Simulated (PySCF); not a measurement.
# Fr⁴¹⁺: ionisation energy

Fr⁴¹⁺ [Kr] 4d10 → Fr⁴²⁺ [Kr] 4d9 [4d3/2^4 4d5/2^5, M_J = 5/2], as a difference of total energies. Computed with PySCF 2.14 in an even-tempered Gaussian basis (16 s from 5 bohr⁻², ratio 2.8; 14 p from 6.5 bohr⁻², ratio 2.8; 9 d from 6.5 bohr⁻², ratio 2.8; 3 f from 30 bohr⁻², ratio 3), with the two-component X2C-1e Hamiltonian. Correlated levels: [Ar] 3d10 frozen; the 90 highest virtual spinors dropped. "Screened" scales the spin-orbit matrix elements by Boettger's factors to mimic the two-electron term; Breit and QED terms are absent.

```tsv
method	ionisation energy (eV)
GHF (spin-free)	2135.1
GMP2 (spin-free)	2135.5
GHF (screened spin-orbit)	2117.8
GMP2 (screened spin-orbit)	2118.2
```

Breit and QED terms and the two-electron picture change are absent.

The spin-free rows lack the spin-orbit shift.

For comparison: 2119 ± 4 eV (theoretical estimate listed by NIST; NIST Atomic Spectra Database, ionization energies).
